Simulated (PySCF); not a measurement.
PySCF input file for (E)-1-bromo-2-chloroprop-1-ene (C3H4BrCl), SMILES C/C(Cl)=C\Br, PBE/def2-TZVP. Geometry: r2SCAN-D4/def2-SVP.

```python
import numpy as np
from pyscf import gto, scf, dft, lo
from pyscf.data import radii
from pyscf.prop.polarizability import rks as pol

mol = gto.M(
    atom='''
    C    -1.68507812   -1.06869166    0.00000000
    C    -0.19780147   -1.07129043    0.00000000
    Cl    0.52147862   -2.67140112   -0.00000000
    C     0.65045499   -0.03180308    0.00000000
    Br    0.08572972    1.76689302   -0.00000000
    H    -2.06667246   -1.59989767    0.88687315
    H    -2.07224170   -0.04126111   -0.00000000
    H    -2.06667245   -1.59989767   -0.88687316
    H     1.73445738   -0.15566922    0.00000000
    ''',
    basis='def2-TZVP',
    charge=0,
    spin=0,
    symmetry=True,
    max_memory=1600,
    verbose=4,
)
mf = dft.RKS(mol, xc='pbe').density_fit(auxbasis='def2-universal-jkfit')
mf.grids.level = 3
mf.conv_tol = 1e-10
mf.max_cycle = 100
mf.kernel()
mf.analyze()

# [left out here: the lines that compute and print the populations, bond orders and multipoles]
```

Program output:

```
PySCF version 2.14.0

[INPUT] verbose = 4
[INPUT] num. atoms = 9
[INPUT] num. electrons = 74
[INPUT] charge = 0
[INPUT] spin (= nelec alpha-beta = 2S) = 0
[INPUT] symmetry True subgroup None
[INPUT] Mole.unit = angstrom
[INPUT] Symbol           X                Y                Z      unit          X                Y                Z       unit  Magmom
[INPUT]  1 C     -1.685078120000  -1.068691660000   0.000000000000 AA   -3.184336145297  -2.019534549007   0.000000000000 Bohr   0.0
[INPUT]  2 C     -0.197801470000  -1.071290430000   0.000000000000 AA   -0.373790605336  -2.024445512568   0.000000000000 Bohr   0.0
[INPUT]  3 Cl     0.521478620000  -2.671401120000   0.000000000000 AA    0.985451771616  -5.048216485656   0.000000000000 Bohr   0.0
[INPUT]  4 C      0.650454990000  -0.031803080000   0.000000000000 AA    1.229181787457  -0.060099111118   0.000000000000 Bohr   0.0
[INPUT]  5 Br     0.085729720000   1.766893020000   0.000000000000 AA    0.162005691536   3.338943899206   0.000000000000 Bohr   0.0
[INPUT]  6 H     -2.066672460000  -1.599897670000   0.886873150000 AA   -3.905444938581  -3.023368423630   1.675947360730 Bohr   0.0
[INPUT]  7 H     -2.072241700000  -0.041261110000   0.000000000000 AA   -3.915969276903  -0.077972197496   0.000000000000 Bohr   0.0
[INPUT]  8 H     -2.066672450000  -1.599897670000  -0.886873160000 AA   -3.905444919684  -3.023368423630  -1.675947379628 Bohr   0.0
[INPUT]  9 H      1.734457380000  -0.155669220000   0.000000000000 AA    3.277649422931  -0.294172191825   0.000000000000 Bohr   0.0

nuclear repulsion = 364.716551178627
point group symmetry = Cs
symmetry origin: [-2.29831559e-09 -7.66105239e-10 -2.55368396e-10]
symmetry axis x: [1.00000000e+00 9.18260584e-10 3.02806464e-10]
symmetry axis y: [ 9.18260584e-10 -1.00000000e+00 -6.45374041e-11]
symmetry axis z: [-3.02806464e-10 -6.45374295e-11  1.00000000e+00]
num. orbitals of irrep A' = 136
num. orbitals of irrep A" = 66
number of shells = 78
number of NR pGTOs = 336
number of NR cGTOs = 202
basis = def2-TZVP
ecp = {}


[settings echo left out]
init E= -3149.68808777095
HOMO (A") = -0.255384764502256  LUMO (A") = -0.0854993511246764  gap/eV = 4.62282
cycle= 1 E= -3150.34867275306  delta_E= -0.661  |g|= 0.526  |ddm|= 2.55
HOMO (A") = -0.186447276300933  LUMO (A') = -0.0271875424089281  gap/eV = 4.33368
cycle= 2 E= -3150.31408468781  delta_E= 0.0346  |g|= 0.608  |ddm|= 0.791
HOMO (A") = -0.219543301137604  LUMO (A") = -0.0625216776944875  gap/eV = 4.27278
cycle= 3 E= -3150.38368177102  delta_E= -0.0696  |g|= 0.155  |ddm|= 0.539
HOMO (A") = -0.21539740788922  LUMO (A") = -0.0487236411878609  gap/eV = 4.53542
cycle= 4 E= -3150.38960834889  delta_E= -0.00593  |g|= 0.0608  |ddm|= 0.181
HOMO (A") = -0.218512081217623  LUMO (A") = -0.0532517765185094  gap/eV = 4.49696
cycle= 5 E= -3150.39050419224  delta_E= -0.000896  |g|= 0.012  |ddm|= 0.0536
HOMO (A") = -0.217927836682369  LUMO (A") = -0.0529147092606248  gap/eV = 4.49024
cycle= 6 E= -3150.39052436914  delta_E= -2.02e-05  |g|= 0.00869  |ddm|= 0.0181
HOMO (A") = -0.217856771582836  LUMO (A") = -0.0527254491489746  gap/eV = 4.49345
cycle= 7 E= -3150.39054377034  delta_E= -1.94e-05  |g|= 0.0017  |ddm|= 0.00762
HOMO (A") = -0.217921130339981  LUMO (A") = -0.0528051351406837  gap/eV = 4.49304
cycle= 8 E= -3150.39054446247  delta_E= -6.92e-07  |g|= 0.000273  |ddm|= 0.00157
HOMO (A") = -0.217914422449988  LUMO (A") = -0.0528000048379482  gap/eV = 4.49299
cycle= 9 E= -3150.39054448039  delta_E= -1.79e-08  |g|= 5.52e-05  |ddm|= 0.000376
HOMO (A") = -0.217913842189526  LUMO (A") = -0.0527988593750202  gap/eV = 4.49301
cycle= 10 E= -3150.39054448099  delta_E= -5.97e-10  |g|= 2.21e-05  |ddm|= 0.000111
HOMO (A") = -0.217913977905239  LUMO (A") = -0.0527991846536704  gap/eV = 4.49300
cycle= 11 E= -3150.39054448113  delta_E= -1.34e-10  |g|= 8.08e-06  |ddm|= 3.89e-05
HOMO (A") = -0.217914117455619  LUMO (A") = -0.0527991754082144  gap/eV = 4.49301
cycle= 12 E= -3150.39054448114  delta_E= -1.68e-11  |g|= 1.38e-06  |ddm|= 1.23e-05
HOMO (A") = -0.217914142569617  LUMO (A") = -0.0527993086552687  gap/eV = 4.49300
Extra cycle  E= -3150.39054448115  delta_E= -3.18e-12  |g|= 2.17e-06  |ddm|= 3.89e-06
converged SCF energy = -3150.39054448115
**** SCF Summaries ****
Total Energy =                       -3150.390544481145753
Nuclear Repulsion Energy =             364.716551178627412
One-electron Energy =                -5099.792310318175623
Two-electron Energy =                 1584.685214658402401
Two-electron Coulomb Energy =         1721.242873854613435
DFT Exchange-Correlation Energy =     -136.557659196210949
HOMO-LUMO gap [eV] =                     4.493003483271517
Wave-function symmetry = A'
occupancy for each irrep:     A'   A"
                              28    9
**** MO energy ****
MO #1 (A' #1), energy= -481.023500716577 occ= 2
MO #2 (A' #2), energy= -100.670627256433 occ= 2
MO #3 (A' #3), energy= -61.8282422876238 occ= 2
MO #4 (A' #4), energy= -55.7426463420125 occ= 2
[...]
pop of  0 C 4f-3          0.00009
pop of  0 C 4f-2          0.00009
pop of  0 C 4f-1          0.00093
pop of  0 C 4f+0          0.00002
pop of  0 C 4f+1          0.00039
pop of  0 C 4f+2          0.00003
pop of  0 C 4f+3          0.00068
pop of  1 C 1s            1.99986
pop of  1 C 2s            0.99343
pop of  1 C 3s            0.00439
pop of  1 C 4s            0.00067
pop of  1 C 5s            0.00008
pop of  1 C 2px           1.00975
pop of  1 C 2py           0.89944
pop of  1 C 2pz           1.03748
pop of  1 C 3px           0.00380
pop of  1 C 3py           0.00505
pop of  1 C 3pz           0.00206
pop of  1 C 4px           0.00059
pop of  1 C 4py           0.00116
pop of  1 C 4pz           0.00020
pop of  1 C 3dxy          0.00207
pop of  1 C 3dyz          0.00199
pop of  1 C 3dz^2         0.00252
pop of  1 C 3dxz          0.00106
pop of  1 C 3dx2-y2       0.00147
pop of  1 C 4dxy          0.00031
pop of  1 C 4dyz          0.00013
pop of  1 C 4dz^2         0.00015
pop of  1 C 4dxz          0.00012
pop of  1 C 4dx2-y2       0.00039
pop of  1 C 4f-3          0.00027
pop of  1 C 4f-2          0.00006
pop of  1 C 4f-1          0.00069
pop of  1 C 4f+0          0.00056
pop of  1 C 4f+1          0.00066
pop of  1 C 4f+2          0.00003
pop of  1 C 4f+3          0.00105
pop of  2 Cl 1s           1.99999
pop of  2 Cl 2s           1.99963
pop of  2 Cl 3s           1.87315
pop of  2 Cl 4s           0.00296
pop of  2 Cl 5s           0.00021
pop of  2 Cl 2px          1.99989
pop of  2 Cl 2py          1.99986
pop of  2 Cl 2pz          1.99990
pop of  2 Cl 3px          1.85428
pop of  2 Cl 3py          1.36391
pop of  2 Cl 3pz          1.92708
pop of  2 Cl 4px          0.00283
pop of  2 Cl 4py          0.00440
pop of  2 Cl 4pz          0.00130
pop of  2 Cl 5px          0.00018
pop of  2 Cl 5py          0.00030
pop of  2 Cl 5pz          0.00014
pop of  2 Cl 6px          0.00014
pop of  2 Cl 6py          0.00008
pop of  2 Cl 6pz          0.00006
pop of  2 Cl 3dxy         0.00453
pop of  2 Cl 3dyz         0.00547
pop of  2 Cl 3dz^2        0.00228
pop of  2 Cl 3dxz         0.00065
pop of  2 Cl 3dx2-y2      0.00406
pop of  2 Cl 4dxy         0.00022
pop of  2 Cl 4dyz         0.00004
pop of  2 Cl 4dz^2        0.00001
pop of  2 Cl 4dxz         0.00005
pop of  2 Cl 4dx2-y2      0.00025
pop of  2 Cl 4f-3         0.00020
pop of  2 Cl 4f-2         0.00009
pop of  2 Cl 4f-1         0.00020
pop of  2 Cl 4f+0         0.00010
pop of  2 Cl 4f+1         0.00005
pop of  2 Cl 4f+2         0.00009
pop of  2 Cl 4f+3         0.00033
pop of  3 C 1s            1.99986
pop of  3 C 2s            1.04628
pop of  3 C 3s            0.00418
pop of  3 C 4s            0.00118
pop of  3 C 5s            0.00009
pop of  3 C 2px           1.10178
pop of  3 C 2py           0.90141
pop of  3 C 2pz           1.10930
pop of  3 C 3px           0.00386
pop of  3 C 3py           0.00544
pop of  3 C 3pz           0.00214
pop of  3 C 4px           0.00079
pop of  3 C 4py           0.00134
pop of  3 C 4pz           0.00017
pop of  3 C 3dxy          0.00288
pop of  3 C 3dyz          0.00165
pop of  3 C 3dz^2         0.00274
pop of  3 C 3dxz          0.00051
pop of  3 C 3dx2-y2       0.00141
pop of  3 C 4dxy          0.00015
pop of  3 C 4dyz          0.00019
pop of  3 C 4dz^2         0.00016
pop of  3 C 4dxz          0.00005
pop of  3 C 4dx2-y2       0.00055
pop of  3 C 4f-3          0.00043
pop of  3 C 4f-2          0.00001
pop of  3 C 4f-1          0.00059
pop of  3 C 4f+0          0.00049
pop of  3 C 4f+1          0.00067
pop of  3 C 4f+2          0.00006
pop of  3 C 4f+3          0.00090
pop of  4 Br 1s           1.99997
pop of  4 Br 2s           1.99923
pop of  4 Br 3s           1.99776
pop of  4 Br 4s           1.91448
pop of  4 Br 5s           0.00273
pop of  4 Br 6s           0.00183
pop of  4 Br 2px          1.99998
pop of  4 Br 2py          1.99998
pop of  4 Br 2pz          1.99998
pop of  4 Br 3px          1.99974
pop of  4 Br 3py          1.99960
pop of  4 Br 3pz          1.99975
pop of  4 Br 4px          1.90340
pop of  4 Br 4py          1.23642
pop of  4 Br 4pz          1.92781
pop of  4 Br 5px          0.00275
pop of  4 Br 5py          0.00414
pop of  4 Br 5pz          0.00133
pop of  4 Br 6px          0.00020
pop of  4 Br 6py          0.00045
pop of  4 Br 6pz          0.00017
pop of  4 Br 3dxy         1.99986
pop of  4 Br 3dyz         1.99987
pop of  4 Br 3dz^2        1.99988
pop of  4 Br 3dxz         1.99989
pop of  4 Br 3dx2-y2      1.99986
pop of  4 Br 4dxy         0.00191
pop of  4 Br 4dyz         0.00493
pop of  4 Br 4dz^2        0.00162
pop of  4 Br 4dxz         0.00034
pop of  4 Br 4dx2-y2      0.00337
pop of  4 Br 5dxy         0.00037
pop of  4 Br 5dyz         0.00007
pop of  4 Br 5dz^2        0.00003
pop of  4 Br 5dxz         0.00002
pop of  4 Br 5dx2-y2      0.00022
pop of  4 Br 6dxy         0.00002
pop of  4 Br 6dyz         0.00001
pop of  4 Br 6dz^2        0.00002
pop of  4 Br 6dxz         0.00001
pop of  4 Br 6dx2-y2      0.00002
pop of  4 Br 4f-3         0.00032
pop of  4 Br 4f-2         0.00007
pop of  4 Br 4f-1         0.00027
pop of  4 Br 4f+0         0.00015
pop of  4 Br 4f+1         0.00004
pop of  4 Br 4f+2         0.00016
pop of  4 Br 4f+3         0.00033
pop of  5 H 1s            0.85187
pop of  5 H 2s            0.00436
pop of  5 H 3s            0.00269
pop of  5 H 2px           0.00016
pop of  5 H 2py           0.00018
pop of  5 H 2pz           0.00038
pop of  6 H 1s            0.85291
pop of  6 H 2s            0.00413
pop of  6 H 3s            0.00261
pop of  6 H 2px           0.00021
pop of  6 H 2py           0.00056
pop of  6 H 2pz           0.00005
pop of  7 H 1s            0.85187
pop of  7 H 2s            0.00436
pop of  7 H 3s            0.00269
pop of  7 H 2px           0.00016
pop of  7 H 2py           0.00018
pop of  7 H 2pz           0.00038
pop of  8 H 1s            0.83812
pop of  8 H 2s            0.00589
pop of  8 H 3s            0.00328
pop of  8 H 2px           0.00072
pop of  8 H 2py           0.00022
pop of  8 H 2pz           0.00020
 [note: PySCF takes these on meta-Lowdin orbitals]
 ** Mulliken atomic charges  **
charge of    0C =     -0.35481
charge of    1C =      0.02850
charge of    2Cl =     -0.04892
charge of    3C =     -0.19126
charge of    4Br =     -0.00534
charge of    5H =      0.14036
charge of    6H =      0.13953
charge of    7H =      0.14036
charge of    8H =      0.15157
Dipole moment(X, Y, Z, Debye): -0.77150, -0.11963, -0.00000
Mulliken charges [-0.3234  0.0723 -0.1055 -0.1625 -0.0472  0.1375  0.1377  0.1375  0.1537] spin [0. 0. 0. 0. 0. 0. 0. 0. 0.]
lowdin charges [-0.3021 -0.5126  0.3889 -0.4523  0.3277  0.1405  0.1337  0.1405  0.1358] spin [0. 0. 0. 0. 0. 0. 0. 0. 0.]
meta_lowdin charges [-0.3548  0.0285 -0.0489 -0.1913 -0.0053  0.1404  0.1395  0.1404  0.1516] spin [0. 0. 0. 0. 0. 0. 0. 0. 0.]
IAO charges [-0.4416  0.0024 -0.0272 -0.2611  0.0374  0.1701  0.1674  0.1701  0.1825] spin [0. 0. 0. 0. 0. 0. 0. 0. 0.]
bond order C1-C2: Mayer 0.978, Wiberg (Lowdin) 1.322
bond order C1-Cl3: Mayer 0.009, Wiberg (Lowdin) 0.147
bond order C2-Cl3: Mayer 1.020, Wiberg (Lowdin) 1.616
bond order C1-C4: Mayer 0.026, Wiberg (Lowdin) 0.215
bond order C2-C4: Mayer 1.848, Wiberg (Lowdin) 2.017
bond order Cl3-C4: Mayer 0.115, Wiberg (Lowdin) 0.250
bond order C2-Br5: Mayer 0.082, Wiberg (Lowdin) 0.239
bond order C4-Br5: Mayer 1.100, Wiberg (Lowdin) 1.650
bond order C1-H6: Mayer 0.943, Wiberg (Lowdin) 0.878
bond order C1-H7: Mayer 0.951, Wiberg (Lowdin) 0.876
bond order C1-H8: Mayer 0.943, Wiberg (Lowdin) 0.878
bond order C2-H9: Mayer -0.002, Wiberg (Lowdin) 0.118
bond order C4-H9: Mayer 0.927, Wiberg (Lowdin) 0.859
dipole / D [-0.7715 -0.1196 -0.    ] traceless quadrupole (Buckingham) / D A [[ 4.9108  1.6756  0.    ]
 [ 1.6756 -3.0667  0.    ]
 [ 0.      0.     -1.8441]]
ESP charges [-0.3802  0.2843 -0.1298 -0.3933 -0.0047  0.1338  0.1288  0.1338  0.2272]
Isotropic polarizability 72.002448996
Polarizability anisotropy 50.7934852295
```

The calculation finished and met its thresholds.
